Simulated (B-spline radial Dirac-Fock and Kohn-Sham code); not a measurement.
# Fm: scattering cross sections and density moments

System: the Fm atom in the configuration [Rn] 5f12 7s1 7p1 (not the ground configuration).

Input of the calculation (task.json; shells as n, l, electrons):

```json
{"items": [{
  "Z": 100,
  "q": 0,
  "cfg": [[1, 0, 2], [2, 0, 2], [2, 1, 6], [3, 0, 2], [3, 1, 6], [3, 2, 10], [4, 0, 2], [4, 1, 6], [4, 2, 10], [4, 3, 14], [5, 0, 2], [5, 1, 6], [5, 2, 10], [5, 3, 12], [6, 0, 2], [6, 1, 6], [7, 0, 1], [7, 1, 1]],
  "A": 257,
  "rrms": 5.8852,
  "do": ["scatter"],
  "s": [0.0, 0.05, 0.1, 0.15, 0.2, 0.25, 0.3, 0.35, 0.4, 0.45, 0.5, 0.6, 0.7, 0.8, 0.9, 1.0, 1.1, 1.2, 1.4, 1.6, 1.8, 2.0, 2.5, 3.0, 3.5, 4.0, 5.0, 6.0],
  "pz": [0, 0.1, 0.2, 0.3, 0.4, 0.5, 0.6, 0.8, 1.0, 1.2, 1.4, 1.6, 1.8, 2.0, 2.5, 3.0, 4.0, 5.0, 7.0, 10.0, 15.0, 20.0, 30.0, 40.0, 60.0, 100.0],
  "hv_scatter": [1000, 8047.8, 20000, 30000, 100000, 200000, 500000, 1000000]
}]}
```

Launch: `python xray_run.py task.json out`

Calculated with a radial finite-basis atomic code, using configuration-average Dirac-Fock orbitals.

| Property | Result |
| --- | --- |
| Sum of ⟨r⟩ | 60.37 bohr |
| Sum of ⟨r²⟩ | 113.6 bohr² |
| Sum of ⟨1/r⟩ | 920.39 per bohr |
| Langevin diamagnetic susceptibility | -90.0 × 10⁻⁶ cm³/mol |
| Lamb shielding (α²/3)Σ⟨1/r⟩ | 16340 ppm |

Coherent scattering is the Thomson cross section weighted by f₀², without anomalous dispersion; incoherent scattering is Klein-Nishina weighted by S. The Lamb formula is the non-relativistic shielding expression. Electron correlation is left out.

| hν (keV) | coherent (b) | incoherent (b) | incoherent per electron (b) |
| --- | --- | --- | --- |
| 1 | 6373 | 1.652 | 0.0165 |
| 8.0478 | 3119 | 15.21 | 0.152 |
| 20 | 1304 | 27.66 | 0.277 |
| 30 | 774.6 | 32.88 | 0.329 |
| 100 | 124.9 | 40.40 | 0.404 |
| 200 | 37.96 | 37.00 | 0.370 |
| 500 | 7.156 | 28.00 | 0.280 |
| 1000 | 1.914 | 20.83 | 0.208 |

Incoherent scattering overtakes coherent scattering between 200 and 500 keV.
